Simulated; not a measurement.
Neutral lead, configuration [Hg] 6p2 (the NIST ground configuration). Method: scalar-relativistic Kohn-Sham, LDA (Slater exchange, Perdew-Wang correlation), spin-unpolarised, spherical densities, point nucleus; computed with a radial shooting solver on a logarithmic mesh with Libxc functionals.

Normalised radial functions P(r) = r R(r), r in bohr:

r	4d	4f	5p
0.0007172	0.0000	0.0000	0.0017
0.0009797	0.0000	0.0000	0.0028
0.001338	0.0001	0.0000	0.0047
0.001829	0.0002	0.0000	0.0079
0.002498	0.0004	0.0000	0.0131
0.003413	0.0008	0.0000	0.0217
0.004662	0.0019	0.0000	0.0355
0.00637	0.0044	0.0000	0.0574
0.008702	0.0100	0.0001	0.0907
0.01189	0.0223	0.0003	0.1385
0.01624	0.0485	0.0010	0.2008
0.02219	0.1018	0.0031	0.2693
0.03031	0.2026	0.0089	0.3186
0.04141	0.3743	0.0248	0.3020
0.05657	0.6229	0.0648	0.1644
0.07729	0.8912	0.1561	-0.1043
0.1056	1.0077	0.3387	-0.3852
0.1442	0.7166	0.6455	-0.4191
0.1971	-0.1027	1.0500	-0.0261
0.2692	-1.1308	1.4127	0.5282
0.3678	-1.6950	1.5266	0.5922
0.5025	-1.4501	1.2975	-0.0990
0.6865	-0.7751	0.8469	-0.9465
0.9378	-0.2497	0.4072	-1.1852
1.281	-0.0441	0.1362	-0.7979
1.75	-0.0037	0.0294	-0.3217
2.391	-0.0001	0.0036	-0.0755
3.267	0.0000	0.0002	-0.0093
4.463	0.0000	0.0000	-0.0005
6.097	0.0000	0.0000	0.0000
8.329	0.0000	0.0000	0.0000
11.38	0.0000	0.0000	0.0000

4d: eigenvalue -401.94 eV, 1 radial node at r = 0.191 bohr, <r> = 0.431 bohr, 90 % of the charge inside 0.642 bohr. 4f: eigenvalue -133.25 eV, 0 radial nodes, <r> = 0.454 bohr, 90 % of the charge inside 0.721 bohr. 5p: eigenvalue -85.962 eV, 3 radial nodes at r = 0.0694, 0.200, 0.486 bohr, <r> = 0.976 bohr, 90 % of the charge inside 1.41 bohr.

The run behind this needed 0.22 s (wall time) on one thread (processor not recorded).
